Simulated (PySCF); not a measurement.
Order these species by their calculated properties.

Species are written as SMILES; each is one conformer at its optimised geometry, gas phase, non-relativistic unless stated. Electronic properties by PySCF.

Dipoles, sizes and rotational constants follow the conformer. The torsions of the flexible species, by atom-mapped SMILES:
- `[O:1]=[C:2]1[O:3][CH:4]=[C:5]([SiH2:6][CH2:7][Cl:8])[CH2:9][O:10]1`: C4–C5–Si6–C7 116°, C5–Si6–C7–Cl8 64°
- `[N:1]#[C:2][SiH2:3][O:4][SiH:5]([O:6][SiH3:7])[O:8][SiH3:9]`: C2–Si3–O4–Si5 72°, Si3–O4–Si5–O6 -50°, O4–Si5–O6–Si7 70°, O4–Si5–O8–Si9 -61°
- `[O:1]=[C:2]=[CH:3][CH2:4][S:5](=[O:6])(=[O:7])[O-:8]`: C2–C3–C4–S5 138°, C3–C4–S5–O6 46°
- `[CH:1]#[C:2]/[C:3](=[CH:4]/[F:5])[CH2:6][CH2:7][CH3:8]`: C2–C3–C6–C7 58°, C3–C6–C7–C8 64°
- `[CH2:1]=[C:2]([CH:3]=[O:4])[Si@H:5]([Cl:6])[O:7][C:8]([CH3:9])=[O:10]`: C1–C2–C3–O4 171°, C1–C2–Si5–Cl6 -95°, C2–Si5–O7–C8 -41°, Si5–O7–C8–C9 164°
- `[CH3:1][Si:2]([CH3:3])([CH3:4])[Si:5]([Cl:6])([Cl:7])[Cl:8]`: C1–Si2–Si5–Cl6 180°

The conformers of `O[SiH2][C@H](O[SiH3])[SiH2]CF` and `CC(=O)[C@@H]1OC[Si@H](N)N[SiH2]1` aren't listed.

(1) Rank by smallest rotational constant, lowest first (GFN2-xTB).
A. `C#C/C(=C/F)CCC`
B. `O=C=CCS(=O)(=O)[O-]`
C. `O([SiH](O[SiH3])O[SiH3])[SiH2]C#N`
D. `O=C1OC=C([SiH2]CCl)CO1`

(2) Give the two extremes of that set in cm⁻¹.

(3) Rank by HOMO–LUMO gap, lowest first (PBE0/pcSseg-1 at GFN2-xTB geometries).
A. `C[Si](C)(C)[Si](Cl)(Cl)Cl`
B. `O[SiH2][C@H](O[SiH3])[SiH2]CF`
C. `O=C1OC=C([SiH2]CCl)CO1`
D. `C(=O)C([Si@H](Cl)OC(C)=O)=C`
E. `C#C/C(CCC)=C/F`

(4) Give the two extremes of that set in kcal/mol.

(5) Rank by HOMO energy, lowest first (PBE0/pcSseg-1 at GFN2-xTB geometries).
A. `C[Si](C)(C)[Si](Cl)(Cl)Cl`
B. `C(F)[SiH2][C@H]([SiH2]O)O[SiH3]`
C. `C#C/C(=C/F)CCC`
D. `CC(=O)[C@@H]1OC[Si@H](N)N[SiH2]1`
E. `N#C[SiH2]O[SiH](O[SiH3])O[SiH3]`
F. `C=C(C=O)[Si@H](Cl)OC(C)=O`

(6) By how much do the two ends of that ranking differ?

(7) Rank by dipole moment, lowest first (PBE0/pcSseg-1 at GFN2-xTB geometries).
A. `C#C/C(=C/F)CCC`
B. `C=C(C=O)[Si@H](Cl)OC(C)=O`
C. `O=C1OC=C([SiH2]CCl)CO1`
D. `C[Si](C)(C)[Si](Cl)(Cl)Cl`

(8) Give the two extremes of that set in atomic units.

Answers

(1) D (0.428 GHz), C (0.489 GHz), B (0.920 GHz), A (1.130 GHz).

(2) `O=C1OC=C([SiH2]CCl)CO1`: 0.0143 cm⁻¹; `C#C/C(=C/F)CCC`: 0.0377 cm⁻¹.

(3) D (5.55 eV), E (6.30 eV), C (6.77 eV), B (7.32 eV), A (7.95 eV).

(4) `C=C(C=O)[Si@H](Cl)OC(C)=O`: 128 kcal/mol; `C[Si](C)(C)[Si](Cl)(Cl)Cl`: 183 kcal/mol.

(5) E (-8.98 eV), A (-8.25 eV), F (-7.76 eV), B (-7.49 eV), C (-6.92 eV), D (-6.66 eV).

(6) By 2.32 eV, between `CC(=O)[C@@H]1OC[Si@H](N)N[SiH2]1` and `N#C[SiH2]O[SiH](O[SiH3])O[SiH3]`.

(7) A (0.92 D), B (2.02 D), D (3.34 D), C (5.92 D).

(8) `C#C/C(=C/F)CCC`: 0.36 au; `O=C1OC=C([SiH2]CCl)CO1`: 2.33 au.

Time and hardware: 8 timed runs behind this (PBE0/pcSseg-1 NMR shielding; inputs of 11 to 22 atoms) needed 21 s to 1.7 min of wall time each (median 69 s), on one thread of Arm Neoverse N1 or Arm Neoverse V1 (where recorded). Some hosts were shared, so the times are rough.
